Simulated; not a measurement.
Values are calculated unless marked as measured or tabulated.
Ir XI, 67 electrons, occupied as [Kr] 4d10 4f14 5s2 5p5.

Level of theory: Dirac Kohn-Sham, PW91, spin-unpolarised, spherical densities, finite nucleus; open shells fill j = l - 1/2 first; Fermi nuclear charge, rms radius 5.4032 fm (a radial shooting solver on a logarithmic mesh with Libxc functionals).

Energy parts (Ry):
total: -35658.2114
kinetic: 40620.4577
electron-nucleus: -88647.5085
Hartree: 13058.4768
exchange-correlation: -689.6375

Orbitals (lengths in bohr, moments of r in powers of bohr; r(90%) holds 90 % of the orbital's charge):
orbital  occ.  eigenvalue (Ry)  r(90%)      <r>      <r^2>
1s1/2       2        -5597.587  0.0318  0.01744  0.0004197
2s1/2       2        -988.8177   0.114  0.07297   0.006360
2p1/2       2        -948.0616   0.100  0.06016   0.004516
2p3/2       4        -828.4025   0.111  0.06847   0.005708
3s1/2       2        -240.6309   0.279   0.1899    0.04138
3p1/2       2        -222.3054   0.271   0.1800    0.03781
3p3/2       4        -196.0949   0.292   0.1953    0.04429
3d3/2       4        -165.3917   0.265   0.1704    0.03410
3d5/2       6        -159.7245   0.271   0.1751    0.03587
4s1/2       2        -60.88801   0.607   0.4230     0.2022
4p1/2       2        -53.13899   0.620   0.4263     0.2070
4p3/2       4        -46.92986   0.668   0.4599     0.2405
4d3/2       4        -34.19560   0.704   0.4707     0.2564
4d5/2       6        -33.04013   0.720   0.4818     0.2684
5s1/2       2        -18.77850    1.32   0.9367     0.9785
4f5/2       6        -16.79674   0.838   0.5205     0.3276
4f7/2       8        -16.56177   0.849   0.5273     0.3360
5p1/2       2        -16.17398    1.41   0.9938      1.105
5p3/2       3        -14.96652    1.51    1.063      1.262
5d3/2       0        -11.08273    1.77    1.226      1.690
5d5/2       0        -10.89792    1.80    1.248      1.750
6s1/2       0         -8.83899    2.49    1.804      3.603

The highest occupied level is 5p3/2 at -203.63 eV. Summed over all electrons, <r^2> = 17.76 bohr^2, which gives a Langevin (diamagnetic) susceptibility term of -14.1 x 10^-6 cm^3/mol. The electron density at the nucleus is 1.821e+06 e/bohr^3. For comparison, the ionisation energy in NIST's Atomic Spectra Database is 217 eV (theoretical). In exact Kohn-Sham theory the highest level is minus the ionisation energy, but local and semilocal functionals leave it too shallow, through self-interaction and a potential that decays too fast; potentials with the right tail come closer.

Beside tabulated values, note that spin-unpolarised runs miss the spin-polarisation part of the exchange energy of open shells.

The calculation behind this took 0.29 s (wall time) on one thread (processor not recorded).
